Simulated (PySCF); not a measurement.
## Po²⁺: ionisation energy

Po²⁺ [Xe] 4f14 5d10 6s2 6p2 (3P) → Po³⁺ [Xe] 4f14 5d10 6s2 6p1 (2P), as a difference of total energies. Calculation: PySCF 2.14, in aug-cc-pwCVTZ-DK3 (11s10p8d5f1g, 125 functions); scalar relativity by spin-free X2C-1e. The calculations carry no spin-orbit coupling.

```
method  ionisation energy (eV)
   UHF                  25.628
  PW91                  26.222
  TPSS                  26.069
```

Spin-orbit coupling is strong in these open shells (close to jj coupling). The scalar numbers leave it out and a first-order estimate fails, so it can dominate the gap to the real levels.

For comparison: 27.3 ± 0.7 eV (semi-empirical (NIST evaluation); NIST Atomic Spectra Database, ionization energies).
